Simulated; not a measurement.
An input meant for Cd7H20S7 (charge 0, singlet; atoms displaced at random, 0.03 Å in each coordinate).

```yaml
crystal:
  periodic: [false, false, false]
  atoms:
    - {symbol: Cd, position_ang: [0.697611, -3.544145, 0.280365]}
    - {symbol: Cd, position_ang: [-1.724085, 0.337216, -0.935935]}
    - {symbol: Cd, position_ang: [2.313899, -1.728691, -2.194928]}
    - {symbol: Cd, position_ang: [-2.453860, -1.427371, 2.483900]}
    - {symbol: Cd, position_ang: [0.212512, -0.485902, 3.639560]}
    - {symbol: Cd, position_ang: [1.146166, 2.353471, 1.018658]}
    - {symbol: Cd, position_ang: [3.793596, -0.384614, 0.286487]}
    - {symbol: S, position_ang: [-4.566949, 0.704448, -0.056445]}
    - {symbol: S, position_ang: [-1.587981, -2.042994, 0.075257]}
    - {symbol: S, position_ang: [1.773232, -1.554530, 1.782659]}
    - {symbol: S, position_ang: [0.804559, 2.039555, -4.316677]}
    - {symbol: S, position_ang: [-0.281191, 4.003739, -0.956045]}
    - {symbol: S, position_ang: [1.204132, 0.469081, -0.863791]}
    - {symbol: S, position_ang: [-1.167678, 1.040116, 1.674461]}
    - {symbol: H, position_ang: [1.381272, -3.164302, -1.362958]}
    - {symbol: H, position_ang: [0.451585, -5.052238, 1.140761]}
    - {symbol: H, position_ang: [-1.931766, 1.162117, -2.394140]}
    - {symbol: H, position_ang: [2.251767, -1.139988, -3.771420]}
    - {symbol: H, position_ang: [-4.194090, -1.238904, 2.535094]}
    - {symbol: H, position_ang: [-1.097735, -1.915509, 3.479066]}
    - {symbol: H, position_ang: [0.826794, 0.382907, 4.970302]}
    - {symbol: H, position_ang: [1.971327, 3.342114, 1.971062]}
    - {symbol: H, position_ang: [3.833404, -1.744141, -1.018545]}
    - {symbol: H, position_ang: [4.608067, 0.848796, 1.038815]}
    - {symbol: H, position_ang: [-5.114207, -0.199954, -0.868489]}
    - {symbol: H, position_ang: [-4.579032, -0.133926, 0.964120]}
    - {symbol: H, position_ang: [-2.517787, -2.778379, -0.626034]}
    - {symbol: H, position_ang: [2.455340, -2.318435, 2.668416]}
    - {symbol: H, position_ang: [-0.375658, 1.486939, -3.952305]}
    - {symbol: H, position_ang: [1.516956, 0.815546, -4.201265]}
    - {symbol: H, position_ang: [0.268969, 3.386228, -2.069479]}
    - {symbol: H, position_ang: [0.546804, 5.028586, -0.884374]}
    - {symbol: H, position_ang: [1.367980, 1.293167, -1.923544]}
    - {symbol: H, position_ang: [-1.934315, 2.044028, 2.247649]}
basis:
  gaussian: {orbitals: def2-TZVP, fitting: {mean_field: def2-universal-jkfit}, nuclear_model: gaussian}
hamiltonian: {xc: {name: HF}}
correlation: {method: mp2, frozen_orbitals: {Cd: 9}}
scf: {omitted_lower_state_checks: [starts]}
output: {forces: true}
```

```sh
$ dft run in.yaml --threads 2 --pin off --events-out ev --progress --plain --max-ram 32768MiB --backend cuda --devices 0, --max-vram 18GiB
```

Output, abridged:

```
Functional definition: HF
Error: "frozen_orbitals" has no count for S
```

(1) What is wrong with this run?

Results:

(1) Frozen orbitals are typed for one element alone, and the program wants a count for each (the count typed has to fit that element's core, too). The program refused the input.

Timing: the run behind this (34 atoms in its input) lasted 6.5 s of wall time on one NVIDIA H100 GPU, with 2 threads of AMD EPYC 7R13. The host and GPU were shared with other jobs. The program was a development build.
